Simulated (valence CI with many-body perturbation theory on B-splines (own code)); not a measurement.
# Th LXXXIV: electric-dipole lines

Computed by valence CI with perturbative core correlation (CI+MBPT): five valence electrons over a frozen Dirac-Fock core [He], a basis of 11 s, 11 p, 10 d, 8 f, 5 g, 2 h functions for each j, with the one-electron correlation potential Σ1, the two-electron term Σ2, the three-electron term Σ3, Breit, model QED; selected CI, second order for the rest, scaled by the run's own slope (own B-spline code, finite nucleus).

The last digits are not significant, and no measured levels were compared; by estimate large intervals hold to a few tenths of a per cent, small ones and those within an open d or f shell to about a per cent. Among the levels kept, up to 7100 cm⁻¹ of a level comes from second order outside the variational space, and about a tenth of that is noise between levels of different J, which matters for small intervals.

Lines 201 to 250 of 600 in falling wavelength, among levels below 22264 eV, chosen from the strongest by gf and those to the six lowest levels. Wavelengths and rates use the calculated energies. Electric multipoles are in the length gauge, E1 and E2 with the static RPA response of the core. Weak lines are less certain than strong ones. Lines between different terms over intervals too small for the method are left out, as are lines whose strength nearly cancels. Where a level lies close to another of its J and parity, the split of strength between their lines is uncertain. The highest levels of a list are the least certain.

Levels are named by their leading jj configuration (3d3/2^4 stands for four electrons in 3d with j = 3/2), which in mixed levels can hold well under half, so a name can repeat and another be missing. Letters in brackets count levels of one name in rising energy.

```tsv
λ vac (Å)	Upper	Lower	A (s⁻¹)	S (a.u.) with core polarisation	S without
3.101	(2s 2p1/2 2p3/2^2 3d3/2) J=5/2 [b]	(2s^2 2p1/2 2p3/2 3d3/2) J=3/2 [b]	1.58e+13	1.40e-03	1.40e-03
3.098	(2s 2p1/2 2p3/2^2 3d3/2) J=9/2	(2s^2 2p1/2 2p3/2 3d3/2) J=7/2	1.89e+13	2.78e-03	2.78e-03
3.098	(2s 2p1/2 2p3/2^2 3p1/2) J=7/2	(2s^2 2p1/2 2p3/2 3p1/2) J=5/2	2.20e+13	2.58e-03	2.58e-03
3.093	(2s 2p1/2 2p3/2^2 3p3/2) J=9/2	(2s^2 2p1/2 2p3/2 3p3/2) J=7/2	1.19e+13	1.74e-03	1.74e-03
3.086	(2s 2p1/2^2 2p3/2^2) J=5/2	(2s^2 2p1/2^2 2p3/2) J=3/2	2.23e+13	1.94e-03	1.94e-03
3.082	(2s 2p1/2 2p3/2^2 3s) J=5/2 [b]	(2s^2 2p1/2 2p3/2 3s) J=3/2 [b]	1.36e+13	1.18e-03	1.18e-03
3.076	(2s 2p1/2 2p3/2^2 3d5/2) J=7/2 [b]	(2s^2 2p1/2 2p3/2 3d5/2) J=5/2 [a]	1.04e+13	1.19e-03	1.19e-03
3.072	(2s 2p1/2 2p3/2^3) J=3/2 [a]	(2s^2 2p1/2 2p3/2^2) J=5/2	2.31e+12	1.32e-04	1.32e-04
3.069	(2s 2p1/2 2p3/2^2 3p3/2) J=3/2 [b]	(2s^2 2p1/2 2p3/2 3p3/2) J=1/2 [a]	2.16e+13	1.23e-03	1.23e-03
3.064	(2p1/2^2 2p3/2^2 3s) J=5/2	(2s 2p1/2^2 2p3/2 3s) J=3/2 [b]	5.68e+13	4.84e-03	4.84e-03
3.058	(2p1/2^2 2p3/2^2 3p1/2) J=5/2	(2s 2p1/2^2 2p3/2 3p1/2) J=3/2 [b]	6.68e+13	5.65e-03	5.66e-03
3.057	(2p1/2^2 2p3/2^2 3p1/2) J=3/2	(2s 2p1/2^2 2p3/2 3p1/2) J=1/2	5.66e+13	3.19e-03	3.20e-03
3.055	(2s 2p1/2 2p3/2^3) J=3/2 [a]	(2s^2 2p1/2 2p3/2^2) J=3/2	6.87e+13	3.87e-03	3.88e-03
3.054	(2s 2p1/2 2p3/2^2 3p3/2) J=5/2 [b]	(2s^2 2p1/2 2p3/2 3p3/2) J=3/2 [a]	2.71e+13	2.29e-03	2.29e-03
3.052	(2p1/2^2 2p3/2^2 3s) J=3/2	(2s 2p1/2^2 2p3/2 3s) J=3/2 [b]	2.73e+13	1.53e-03	1.53e-03
3.042	(2p1/2^2 2p3/2^2 3s) J=3/2	(2s 2p1/2^2 2p3/2 3s) J=1/2	5.49e+13	3.05e-03	3.06e-03
3.039	(2s 2p1/2 2p3/2^3) J=5/2	(2s^2 2p1/2 2p3/2^2) J=5/2	6.68e+13	5.55e-03	5.56e-03
3.030	(2s 2p1/2 2p3/2^2 3p3/2) J=7/2 [c]	(2s^2 2p1/2 2p3/2 3p3/2) J=5/2 [b]	2.59e+13	2.84e-03	2.85e-03
3.026	(2s 2p1/2 2p3/2^2 3p3/2) J=5/2 [c]	(2s^2 2p1/2 2p3/2 3p3/2) J=3/2 [b]	2.87e+13	2.35e-03	2.36e-03
3.023	(2s 2p1/2 2p3/2^3) J=1/2	(2s^2 2p1/2 2p3/2^2) J=1/2	4.77e+13	1.30e-03	1.30e-03
3.023	(2s 2p1/2 2p3/2^3) J=5/2	(2s^2 2p1/2 2p3/2^2) J=3/2	4.49e+12	3.68e-04	3.68e-04
3.023	(2s 2p1/2 2p3/2^2 3d5/2) J=7/2 [c]	(2s^2 2p1/2 2p3/2 3d5/2) J=5/2 [b]	2.16e+13	2.36e-03	2.36e-03
3.023	(2s 2p1/2 2p3/2^2 3d5/2) J=9/2 [c]	(2s^2 2p1/2 2p3/2 3d5/2) J=7/2 [b]	2.47e+13	3.37e-03	3.37e-03
3.022	(2s 2p1/2 2p3/2^2 3p3/2) J=5/2 [d]	(2s^2 2p1/2 2p3/2 3p3/2) J=5/2 [b]	1.42e+13	1.16e-03	1.16e-03
3.020	(2s 2p1/2 2p3/2^3) J=3/2 [b]	(2s^2 2p1/2 2p3/2^2) J=1/2	4.51e+13	2.45e-03	2.45e-03
3.019	(2s 2p1/2^2 2p3/2 3d5/2) J=7/2 [b]	(2s^2 2p1/2^2 3d5/2) J=5/2	7.86e+13	8.54e-03	8.55e-03
3.018	(2s 2p1/2 2p3/2^2 3p3/2) J=3/2 [d]	(2s^2 2p1/2 2p3/2 3p3/2) J=3/2 [b]	5.09e+13	2.77e-03	2.77e-03
3.018	(2p1/2^2 2p3/2^3) J=3/2	(2s 2p1/2^2 2p3/2^2) J=3/2	1.41e+14	7.68e-03	7.68e-03
3.018	(2s 2p1/2 2p3/2^2 3d5/2) J=7/2 [d]	(2s^2 2p1/2 2p3/2 3d5/2) J=7/2 [b]	1.62e+13	1.76e-03	1.76e-03
3.017	(2s 2p1/2^2 2p3/2 3p3/2) J=5/2 [b]	(2s^2 2p1/2^2 3p3/2) J=3/2	9.11e+13	7.41e-03	7.42e-03
3.017	(2s 2p1/2 2p3/2^2 3d5/2) J=3/2 [d]	(2s^2 2p1/2 2p3/2 3d5/2) J=1/2	2.77e+13	1.50e-03	1.50e-03
3.017	(2p1/2^2 2p3/2^3) J=3/2	(2s 2p1/2^2 2p3/2^2) J=1/2	3.39e+13	1.84e-03	1.84e-03
3.017	(2p1/2 2p3/2^4) J=1/2	(2s 2p1/2 2p3/2^3) J=3/2 [b]	1.92e+14	5.19e-03	5.20e-03
3.017	(2s 2p1/2 2p3/2^2 3d5/2) J=5/2 [d]	(2s^2 2p1/2 2p3/2 3d5/2) J=5/2 [b]	3.67e+13	2.99e-03	2.99e-03
3.016	(2s 2p1/2 2p3/2^2 3d5/2) J=3/2 [c]	(2s^2 2p1/2 2p3/2 3d5/2) J=3/2 [b]	2.33e+13	1.26e-03	1.26e-03
3.015	(2s^2 2p1/2 2p3/2 4p1/2) J=5/2	(2s^2 2p1/2 2p3/2 3d5/2) J=3/2 [b]	1.36e+13	1.10e-03	1.10e-03
3.014	(2p1/2 2p3/2^4) J=1/2	(2s 2p1/2 2p3/2^3) J=1/2	9.31e+13	2.52e-03	2.52e-03
3.013	(2s 2p1/2 2p3/2^2 3d5/2) J=5/2 [e]	(2s^2 2p1/2 2p3/2 3d5/2) J=3/2 [b]	1.52e+13	1.23e-03	1.24e-03
3.013	(2s 2p1/2 2p3/2^2 3d3/2) J=3/2 [c]	(2s^2 2p1/2 2p3/2 3d3/2) J=5/2 [a]	4.65e+13	2.51e-03	2.51e-03
3.013	(2s 2p1/2 2p3/2^2 3d5/2) J=7/2 [e]	(2s^2 2p1/2 2p3/2 3d5/2) J=7/2 [b]	3.68e+13	3.97e-03	3.98e-03
3.011	(2s 2p1/2^2 2p3/2 3d3/2) J=3/2 [b]	(2s^2 2p1/2^2 3d3/2) J=3/2	9.44e+13	5.09e-03	5.09e-03
3.011	(2s 2p1/2 2p3/2^2 3d5/2) J=7/2 [c]	(2s^2 2p1/2 2p3/2 3d5/2) J=5/2 [a]	1.01e+13	1.09e-03	1.09e-03
3.011	(2s 2p1/2 2p3/2^2 3s) J=1/2 [a]	(2s^2 2p1/2 2p3/2 3s) J=3/2 [a]	6.04e+13	1.63e-03	1.63e-03
3.011	(2s 2p1/2 2p3/2^2 3p3/2) J=5/2 [e]	(2s^2 2p1/2 2p3/2 3p3/2) J=5/2 [b]	6.95e+13	5.62e-03	5.62e-03
3.010	(2s 2p3/2^4) J=1/2	(2s^2 2p3/2^3) J=3/2	1.47e+14	3.95e-03	3.96e-03
3.009	(2s 2p1/2 2p3/2^2 3p3/2) J=3/2 [f]	(2s^2 2p1/2 2p3/2 3p3/2) J=1/2 [b]	3.13e+13	1.68e-03	1.68e-03
3.009	(2s 2p1/2^2 2p3/2 3d3/2) J=5/2 [b]	(2s^2 2p1/2^2 3d3/2) J=3/2	8.09e+13	6.53e-03	6.53e-03
3.009	(2s 2p1/2^2 2p3/2 3p1/2) J=1/2	(2s^2 2p1/2^2 3p1/2) J=1/2	9.73e+13	2.61e-03	2.62e-03
3.008	(2s 2p1/2^2 2p3/2 3s) J=1/2	(2s^2 2p1/2^2 3s) J=1/2	9.68e+13	2.60e-03	2.60e-03
3.008	(2s 2p1/2^2 2p3/2 3p1/2) J=3/2 [b]	(2s^2 2p1/2^2 3p1/2) J=1/2	9.54e+13	5.13e-03	5.13e-03
```

The calculation behind this took 2.5 min (wall time) on one thread of Arm Neoverse V2. The host was shared with other jobs.
